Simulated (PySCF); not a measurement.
Species: Cu(THT)(CN), C5H8CuNS (singlet state).
Geometry (PBE0-D3(BJ)/def2-SVP, Å), atoms numbered from 1 in this order:
```xyz
16
C5H8CuNS angstrom
Cu     1.0351   -1.0986   -1.7940
S      1.0544   -1.1058    0.4365
C     -0.7688   -1.1541    0.7598
C     -1.1632    0.2543    1.1966
C     -0.2325    1.2355    0.4946
C      1.1733    0.7074    0.7177
H     -0.9588   -1.9153    1.5283
H     -1.2692   -1.4601   -0.1686
H     -2.2224    0.4457    0.9683
H     -1.0409    0.3505    2.2877
H     -0.4488    1.2640   -0.5870
H     -0.3374    2.2602    0.8830
H      1.9254    1.1185    0.0312
H      1.5145    0.8630    1.7523
C      0.9085   -0.9529   -3.6427
N      0.7964   -0.8464   -4.7973
```

Definitions: NICS(0) = −σiso at the ring centroid; NICS(1) = −σiso and NICS(1)zz = −σzz at ±1 Å along the ring normal z. Level: GIAO B3LYP/pcSseg-1 (pcSseg-2 on Cu) (PySCF, non-relativistic, gas phase) on the PBE0-D3(BJ)/def2-SVP geometry, one conformer.

Ring bond lengths (Å): S2–C3 1.852, C3–C4 1.526, C4–C5 1.524, C5–C6 1.518, C6–S2 1.839.

Task: Give the NICS values of each ring in ppm.

Result: 
```
          ring                    type  NICS(0)  NICS(1), two faces  NICS(1)zz, two faces  rms pucker (Å)  centre to ring atoms, mean (Å)
S2–C3–C4–C5–C6  5-membered ring with S     -8.4         -4.5 / -4.7           -5.8 / -6.9            0.20                            1.37
```

Task: What do they say, and how far can they be read as aromaticity?

Result: 
- S2–C3–C4–C5–C6: mean NICS(1)zz -6.4 ppm, shielded. C3, C4, C5, C6 have four or more neighbours, so the value isn't read as a sign of a π ring current.

Task: At the second NICS(1) probe listed for ring S2–C3–C4–C5–C6, 1 Å off the ring, what do the in-plane components average?

Result: The isotropic value is a third of the trace: (3 × -4.7 − (-6.9))/2 = -3.6 ppm.

Task: Give the inner angles of the rings.

Result: 
- S2–C3–C4–C5–C6: S2 93.6°, C3 106.3°, C4 107.7°, C5 105.9°, C6 105.1°; sum 518.6° against 540° for a flat convex ring.

Task: How shielded are the nuclei of the rings and their hydrogens (means over atoms taken as equivalent)?

Result: 
```
  atoms                    environment  σ isotropic (ppm)  principal values of the symmetric part, first atom (ppm)
     S2    sulfur bonded to 2 C and Cu              497.1                                       262.3, 510.5, 718.6
C3 (×2)  carbon bonded to C, S and 2 H              137.6                                        96.5, 152.3, 167.3
C4 (×2)   carbon bonded to 2 C and 2 H              144.4                                       118.6, 155.1, 165.6
H7 (×4)             hydrogen on carbon              28.42                                          22.9, 26.2, 36.1
H9 (×4)             hydrogen on carbon              29.38                                          24.3, 26.1, 36.7
```

Task: How do the values depend on the level or the medium?

Result: 
| level | NICS(0), S2–C3–C4–C5–C6 | mean NICS(1)zz, S2–C3–C4–C5–C6 |
| --- | --- | --- |
| B3LYP/pcSseg-1 (pcSseg-2 on Cu), gas | -8.4 | -6.4 |
| PBE/pcSseg-1 (pcSseg-2 on Cu), gas | -8.5 | -6.7 |
| PBE0/pcSseg-1 (pcSseg-2 on Cu), gas | -8.8 | -6.6 |

The geometry is the same throughout.

Wall time of the runs with 16 atoms in the input: B3LYP/pcSseg-1 Cu:pcSseg-2 NMR shielding, 47 s; PBE0/pcSseg-1 Cu:pcSseg-2 NMR shielding, 69 s; PBE/pcSseg-1 Cu:pcSseg-2 NMR shielding, 90 s. They ran on one thread of Arm Neoverse V1. Each time covers all that its run computed. The hosts were shared with other jobs.
